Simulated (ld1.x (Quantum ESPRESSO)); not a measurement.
francium, PAW: configuration errors across variants

```
Element                 : Fr
Generator               : ld1.x (Quantum ESPRESSO) 7.5
Type                    : PAW
Functional              : PBE
Relativity              : scalar-relativistic
Frozen core             : [Xe] 4f14 5d10
Valence charge          : 9
Reference configuration : 6s2 6p6 6d0.5 7s0.5 7p0
Partial waves           : 6s (bound): rcut 2.25, rcutus 2.55 bohr; 7s (bound): rcut 2.25, rcutus 2.55 bohr; 6p (bound): rcut 3.40, rcutus 3.55 bohr; 7p (bound, empty): rcut 3.40, rcutus 3.55 bohr; 6d (bound): rcut 4.30, rcutus 4.75 bohr; 6d channel at 4.55 Ry: rcut 4.30, rcutus 4.75 bohr
Local potential         : all-electron potential smoothed inside 4.75 bohr (lloc = -1)
Core correction         : a·sin(br)/r model core, default radius (core density twice the valence density)
Augmentation charge     : PSQ, inside the norm-conserving radii
```

All-electron excitation energies from the reference (eV): (1) 6s2 6p6 6d0 7s1 7p0 -0.967; (2) 6s2 6p6 6d0 7s0 7p0 3.069; (3) 6s2 6p6 6d0 7s0.5 7p0 0.567; (4) 6s2 6p6 6d1 7s0 7p0 0.960.

The overlap operator is not positive definite (basis up to 400 Ry) in “local potential all-electron potential smoothed inside 2.20 bohr (lloc = -1)”, “local potential all-electron potential smoothed inside 2.70 bohr (lloc = -1)”, “local potential all-electron potential smoothed inside 3.40 bohr (lloc = -1)”. Such files are unfit for use, however small their errors in these radial tests.

A true bound ghost makes a file unfit for plane-wave use even where its test errors are small: the radial tests pick states by their node count and pass the ghost by.

Errors AE − PS in meV (a dash: test not solved or not reliable):

| change | (1) | (2) | (3) | (4) | bound ghosts |
| --- | --- | --- | --- | --- | --- |
| base | +0.8 | +0.6 | +0.7 | -0.7 | none |
| local potential all-electron potential smoothed inside 2.20 bohr (lloc = -1) | +0.9 | +0.7 | +0.8 | -0.8 | d (p not tested, overlap not positive) |
| local potential all-electron potential smoothed inside 2.70 bohr (lloc = -1) | +1.0 | +0.7 | +0.9 | -0.7 | d (p not tested, overlap not positive) |
| local potential all-electron potential smoothed inside 3.40 bohr (lloc = -1) | +0.1 | +0.4 | +0.4 | -2.1 | d (s, p not tested, overlap not positive) |
| local potential all-electron potential smoothed inside 4.68 bohr (lloc = -1) | +0.8 | +0.6 | +0.8 | -0.7 | none |
| local potential all-electron potential smoothed inside 5.52 bohr (lloc = -1) | +0.8 | +0.6 | +0.7 | -0.6 | none |

(1) Give the same row for: local potential all-electron potential smoothed inside 3.94 bohr (lloc = -1).

## Answers

(1) +0.8, +0.6, +0.8, -3.1; bound ghosts: d.

Cost: 7 timed runs behind this took 1.7 to 2.4 s of wall time each (median 1.7 s), on one thread (processor not recorded).
